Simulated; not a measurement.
Species: Dy+. Configuration: [Kr] 4d10 4f10.5 5s1.5 5p6 6s1 (fractional occupations, a model configuration).

All-electron calculation, scalar-relativistic Kohn-Sham, PBE, spin-polarised, spherical densities, point nucleus; open shells are filled with parallel spins first (spin-orbit coupling, left out, can overturn this in heavy ions). Program: a radial shooting solver on a logarithmic mesh with Libxc functionals.

Energy parts (hartree):
total: -12156.2850
kinetic: 13116.1934
electron-nucleus: -29738.0778
Hartree: 4728.6320
exchange-correlation: -263.0326

Orbitals (lengths in bohr, moments of r in powers of bohr):
orbital  occ.  eigenvalue (hartree)      <r^2>      <r>   <1/r>
1s up       1             -1972.284  0.0006092  0.02111   74.59
1s down     1             -1972.282  0.0006092  0.02111   74.59
2s up       1             -328.5863   0.009518  0.08976   17.33
2s down     1             -328.5838   0.009518  0.08976   17.33
2p up       3             -291.5493   0.007707  0.07945   16.09
2p down     3             -291.5471   0.007707  0.07945   16.09
3s up       1             -73.29223    0.06286   0.2345   6.376
3s down     1             -73.24201    0.06281   0.2345   6.379
3p up       3             -61.92428    0.06315   0.2334   5.975
3p down     3             -61.87416    0.06309   0.2333   5.978
3d up       5             -47.31241    0.05285   0.2121   5.667
3d down     5             -47.27382    0.05278   0.2120   5.670
4s up       1             -14.69101     0.3174   0.5302   2.687
4s down     1             -14.57957     0.3174   0.5302   2.686
4p up       3             -10.95241     0.3596   0.5621   2.463
4p down     3             -10.84170     0.3595   0.5621   2.462
4d up       5              -5.86437     0.4333   0.6108   2.169
4d down     5              -5.75354     0.4336   0.6110   2.168
4f up       7              -0.36587      1.072   0.8809   1.545
4f down   3.5              -0.26403      1.196   0.9162   1.517
5s up       1              -2.06714      1.901    1.299   1.019
5s down   0.5              -1.99073      1.933    1.310   1.009
5p up       3              -1.19712      2.697    1.539  0.8479
5p down     3              -1.13619      2.759    1.556  0.8364
6s up       1              -0.34104      15.13    3.668  0.3418
6s down     0              -0.30342      15.10    3.664  0.3426

The highest occupied level is 4f down at -7.185 eV. The configuration is held as typed, so some empty levels lie below it. The density falls to 0.001 e/bohr^3 at r = 4.43 bohr. Spin moment in Bohr magnetons: 5. Summed over all electrons, <r^2> = 54.29 bohr^2, which gives a Langevin (diamagnetic) susceptibility term of -43 x 10^-6 cm^3/mol.

The calculation behind this took 0.42 s on one thread (processor not recorded).
